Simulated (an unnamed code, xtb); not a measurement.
One start, two levels: [AlCl4]−, start shape: square planar.

```xyz
5

Al     0.0000     0.0000     0.0000
Cl    -0.1160     1.6169    -1.4841
Cl    -2.0870     0.3787     0.5756
Cl     0.1160    -1.6169     1.4841
Cl     2.0870    -0.3787    -0.5756
```
Charge -1, spin multiplicity 1.

With GFN2-xTB (xtb) the first stationary point (first-order saddle, 68i cm⁻¹; D4h, square planar, probably held by the symmetry of the start) lies 0.40 kcal/mol below the start; after following the imaginary mode down by a further 22.5 kcal/mol, the intended bonds are there, in a shape that is tetrahedral; point group Td.

Task: What does PBE0/def2-TZVPD, restricted as run in the unnamed code give from the same start?

Result: The same connectivity: the first stationary point (first-order saddle, 96i cm⁻¹; D4h, square planar, probably held by the symmetry of the start) lies 0.13 kcal/mol below the start; after following the imaginary mode down by a further 41.0 kcal/mol, the intended bonds are there, in a shape that is tetrahedral; point group Td.
Distances (Å): Al1–Cl2 2.157, Al1–Cl3 2.157, Al1–Cl4 2.157, Al1–Cl5 2.157; angles (°): Cl2–Al1–Cl3 109.5, Cl2–Al1–Cl4 109.5, Cl2–Al1–Cl5 109.5, Cl3–Al1–Cl4 109.5, Cl3–Al1–Cl5 109.5, Cl4–Al1–Cl5 109.5.  Bonds are judged by distance (1.2 times the sum of covalent radii, 1.32 for bridging hydrogen, 1.5 where pieces are held stiffly; atoms across a flat four-ring of two O, N, S or halogen bridges, and doubly bridged s-block atoms, are not joined).
